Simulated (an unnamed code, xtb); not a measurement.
One start relaxed at several levels (xtb for GFN2-xTB, else the unnamed code in def2-TZVP; the unnamed code runs restricted): C4H9N, drawn as [CH]CCCN.

```xyz
14

C     -0.3920     0.8322    -1.1868
C     -0.4539    -0.3407    -0.2030
C      0.7625    -0.3727     0.7376
N      0.7053    -1.5210     1.6394
C     -0.5765     2.1629    -0.4726
H     -1.2048     0.7184    -1.9358
H      0.5798     0.8302    -1.7260
H     -0.4830    -1.2858    -0.7878
H     -1.3919    -0.2795     0.3919
H      0.7986     0.5577     1.3444
H      1.6982    -0.4302     0.1399
H     -0.1802    -1.4711     2.1941
H      0.6748    -2.3975     1.0693
H     -0.5370     2.9970    -1.2044
```
Charge 0, spin multiplicity 1.

Bonds are judged by distance (1.2 times the sum of covalent radii, 1.32 for bridging hydrogen, 1.5 where pieces are held stiffly; atoms across a flat four-ring of two O, N, S or halogen bridges, and doubly bridged s-block atoms, are not joined).

```json
[
 {"level": "GFN2-xTB", "first stationary point": "minimum", "lowering from it (kcal/mol)": "0.0", "final structure": "same bonds", "point group": "C1", "C–C bonds (Å)": "1.451 to 1.537", "C–N bonds (Å)": "1.448", "C–H bonds (Å)": "1.092 to 1.110", "lowest mode (cm⁻¹)": "88", "rough cost (core-s, shared machine)": "-"},
 {"level": "PBE0-D3(BJ)", "first stationary point": "minimum", "lowering from it (kcal/mol)": "0.0", "final structure": "(withheld)", "point group": "C1", "C–C bonds (Å)": "(withheld)", "C–N bonds (Å)": "(withheld)", "C–H bonds (Å)": "(withheld)", "lowest mode (cm⁻¹)": "93", "rough cost (core-s, shared machine)": "1000"}
]
```

Problem. Estimate the withheld PBE0-D3(BJ) entries.

Solution. 
- PBE0-D3(BJ), final structure: C=CCCN
- PBE0-D3(BJ), C–C bonds (Å): 1.326 to 1.532
- PBE0-D3(BJ), C–N bonds (Å): 1.450
- PBE0-D3(BJ), C–H bonds (Å): 1.084 to 1.098

GFN2-xTB: Another start of this set ends 88.5 kcal/mol lower at this level (C[C@@H]1CCN1; C1).
GFN2-xTB: The multiplicity was held at 1; other spin states were not compared, and one may lie lower.
PBE0-D3(BJ): Another start of this set ends 10.3 kcal/mol lower at this level (CC(C)=CN; C1).
